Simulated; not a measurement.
Geometry optimisation, RKS LDA/def2-SVP.

input.yaml

```yaml
crystal:
  periodic: [false, false, false]
  atoms:
    - { symbol: O, position_ang: [0.80374, 2.26687, -0.28224] }
    - { symbol: C, position_ang: [0.65149, 1.19873, 0.24169] }
    - { symbol: B, position_ang: [0.59336, -0.30443, -0.05174] }
    - { symbol: B, position_ang: [-0.84892, -0.97079, -0.46989] }
    - { symbol: Cl, position_ang: [-2.17073, -1.08078, 0.60298] }
    - { symbol: H, position_ang: [0.43528, 1.16158, 1.36095] }
    - { symbol: H, position_ang: [1.58396, -0.88865, 0.15465] }
    - { symbol: H, position_ang: [-1.04818, -1.38253, -1.55639] }
basis:
  gaussian: { orbitals: def2-SVP }
hamiltonian:
  xc: lda
relax:
  f_tol: 0.015
  max_steps: 40
```

Run as:

```bash
$ dft run input.yaml --threads 1 --pin off --max-ram 2048MiB --backend cpu --events-out ev --progress --plain --runs-dir out
```

Where does it end, and by what steps?

The run converged. After 24 steps the energy has fallen by 1.492 eV; H6 moved furthest, 1.63 Å. Parted: C2–H6. Joined: B3–H6.

| step | energy less start (eV) | largest force component (eV/Å) | accepted |
| --- | --- | --- | --- |
| 0 | 0.0000 | 1.103 | yes |
| 1 | -0.1044 | 0.936 | yes |
| 2 | -0.1394 | 0.848 | yes |
| 3 | -0.1760 | 0.781 | yes |
| 4 | -0.2752 | 1.495 | yes |
| 5 | -0.4829 | 3.367 | yes |
| 6 | -0.7980 | 4.736 | yes |
| 7 | -1.0068 | 4.039 | yes |
| 8 | -1.2415 | 1.237 | yes |
| 9 | -1.3518 | 0.438 | yes |
| 10 | -1.3819 | 0.210 | yes |
| 11 | -1.3883 | 0.506 | yes |
| 12 | -1.3990 | 1.131 | yes |
| 13 | -1.4182 | 0.580 | yes |
| 14 | -1.4448 | 0.361 | yes |
| 15 | -1.4591 | 0.332 | yes |
| 16 | -1.4753 | 0.309 | yes |
| 17 | -1.4822 | 0.285 | yes |
| 18 | -1.4906 | 0.077 | yes |
| 19 | -1.4911 | 0.052 | yes |
| 20 | -1.4902 | 0.162 | no |
| 21 | -1.4919 | 0.023 | yes |
| 22 | -1.4922 | 0.031 | yes |
| 23 | -1.4923 | 0.022 | yes |
| 24 | -1.4923 | 0.006 | yes |

```xyz
8
Properties=species:S:1:pos:R:3
O 0.260 2.457 -0.017
C 0.512 1.345 0.088
B 0.704 -0.120 0.157
B -0.781 -0.808 -0.277
Cl -2.302 0.051 -0.324
H 0.759 -0.436 1.351
H 1.691 -0.485 -0.472
H -0.843 -2.004 -0.507
```

The run took 80 s on 1 thread of Arm Neoverse N1 (shared host), peak memory 0.14 GiB.
